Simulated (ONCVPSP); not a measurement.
**Cutoff test, carbon (C), ONCV**

```json
{"Element": "C (Z = 6)", "Generator": "ONCVPSP 4.0.1", "Type": "optimised norm-conserving Vanderbilt (ONCV)", "Functional": "PBE", "Relativity": "scalar-relativistic", "Frozen core": "[He]", "Valence charge": "4", "Reference configuration": "2s2 2p2", "Partial waves": "2s: rc 1.20 bohr, ncon 5, nbas 8, qcut 5.6 1/bohr, 2 projectors, debl 1.1 Ha; 2p: rc 1.75 bohr, ncon 5, nbas 9, qcut 6.2 1/bohr, 1 projector", "Local potential": "polynomial inside 1.15 bohr (lpopt 1, dvloc0 6 Ha)", "Core correction": "Teter function, fcfact 4.75, rcfact 1"}
```

**Question.** For each optimised wave give the share of its norm inside rc, the residual kinetic energy above qcut (Ha) and the cutoffs (Ha) for errors of 10, 1, 0.1 and 0.01 mHa per electron.

**Answer.**

```
         wave  norm inside rc  residual KE  10 mHa  1 mHa  0.1 mHa  0.01 mHa
           2s           0.339      3.2e-03    11.7   31.6     91.1     111.8
s projector 2           0.122      2.0e-03    10.3   17.8     70.1     143.1
           2p           0.573      2.2e-04    12.0   16.4     28.4      78.3
```

The occupied waves need 32 Ha and 91 Ha for 1 and 0.1 mHa. Its largest configuration-test error is +501 meV.

Run time: the ONCVPSP run behind this needed 2.1 s (wall time) on one thread (processor not recorded).
